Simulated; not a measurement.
The numbers below are computed, except where a source is named.
Question: Ionisation of Rf2+, [Rn] 5f14 7s2, to Rf3+, [Rn] 5f14 7s1, under several functionals. Dirac Kohn-Sham, spin-unpolarised, spherical densities, finite nucleus; a radial shooting solver on a logarithmic mesh with Libxc functionals. Known Delta-SCF values: BP86 24.277 eV; LDA (Slater exchange, VWN5 correlation) 24.461 eV; revPBE 23.911 eV. What does SOGGA give, and what is its highest occupied eigenvalue?

Answer: 23.950 eV by Delta-SCF; the 7s1/2 eigenvalue is -20.198 eV. NIST: 23.84 eV (theoretical).

Beside tabulated values, note that spin-unpolarised runs miss the spin-polarisation part of the exchange energy of open shells.

Time and hardware: 8 timed runs behind this took 0.25 to 0.27 s of wall time each (median 0.27 s), on one thread (processor not recorded).
